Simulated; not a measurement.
All-electron atom: neutral krypton in [Kr] (the NIST ground configuration). Method: Dirac Kohn-Sham, PBEsol, spin-unpolarised, spherical densities, finite nucleus; Fermi nuclear charge, rms radius 4.1884 fm; computed with a radial shooting solver on a logarithmic mesh with Libxc functionals.

Normalised radial functions P(r) = r R(r) (large component), r in bohr:

r           3p3/2    4s1/2    4p3/2
0.006143   0.0185   0.0976   0.0053
0.007038   0.0238   0.1075   0.0068
0.008064   0.0306   0.1176   0.0087
0.009165   0.0386   0.1273   0.0111
0.0105     0.0494   0.1374   0.0141
0.01203    0.0629   0.1469   0.0180
0.01378    0.0799   0.1554   0.0228
0.01579    0.1009   0.1622   0.0288
0.01795    0.1250   0.1663   0.0357
0.02056    0.1562   0.1674   0.0446
0.02356    0.1938   0.1642   0.0554
0.02699    0.2385   0.1556   0.0681
0.03092    0.2908   0.1404   0.0830
0.03514    0.3472   0.1191   0.0991
0.04026    0.4142   0.0885   0.1181
0.04613    0.4871   0.0492   0.1388
0.05285    0.5636   0.0017   0.1604
0.06054    0.6394  -0.0526   0.1816
0.06881    0.7050  -0.1076   0.1998
0.07884    0.7612  -0.1663   0.2149
0.09032    0.7942  -0.2197   0.2230
0.1035     0.7929  -0.2609   0.2209
0.1186     0.7462  -0.2821   0.2052
0.1358     0.6441  -0.2759   0.1731
0.1544     0.4915  -0.2398   0.1263
0.1769     0.2684  -0.1670   0.0591
0.2026    -0.0103  -0.0612  -0.0234
0.2321    -0.3282   0.0684  -0.1154
0.266     -0.6596   0.2065  -0.2075
0.3023    -0.9546   0.3251  -0.2836
0.3463    -1.2167   0.4170  -0.3409
0.3968    -1.3955   0.4521  -0.3616
0.4546    -1.4707   0.4155  -0.3367
0.5208    -1.4378   0.3030  -0.2626
0.5919    -1.3190   0.1352  -0.1505
0.6781    -1.1239  -0.0893   0.0044
0.7769    -0.8910  -0.3325   0.1814
0.8901    -0.6549  -0.5615   0.3620
1.02      -0.4442  -0.7459   0.5268
1.159     -0.2849  -0.8586   0.6523
1.328     -0.1621  -0.9027   0.7415
1.521     -0.0831  -0.8702   0.7783
1.743     -0.0379  -0.7754   0.7633
1.997     -0.0151  -0.6409   0.7041
2.288     -0.0052  -0.4916   0.6131
2.6       -0.0016  -0.3570   0.5109
2.979     -0.0004  -0.2350   0.3980
3.413     -0.0001  -0.1418   0.2920
3.91      0.0000  -0.0779   0.2013
4.48      0.0000  -0.0387   0.1300
5.092     0.0000  -0.0180   0.0806
5.833     0.0000  -0.0071   0.0447
6.683     0.0000  -0.0024   0.0225

3p3/2: eigenvalue -192.31 eV, 1 radial node at r = 0.202 bohr, <r> = 0.544 bohr, 90 % of the charge inside 0.830 bohr. 4s1/2: eigenvalue -23.034 eV, 3 radial nodes at r = 0.0531, 0.217, 0.644 bohr, <r> = 1.57 bohr, 90 % of the charge inside 2.34 bohr. 4p3/2: eigenvalue -9.032 eV, 2 radial nodes at r = 0.195, 0.676 bohr, <r> = 1.96 bohr, 90 % of the charge inside 3.03 bohr.

Time and hardware: the run behind this needed 0.15 s on one thread (processor not recorded).
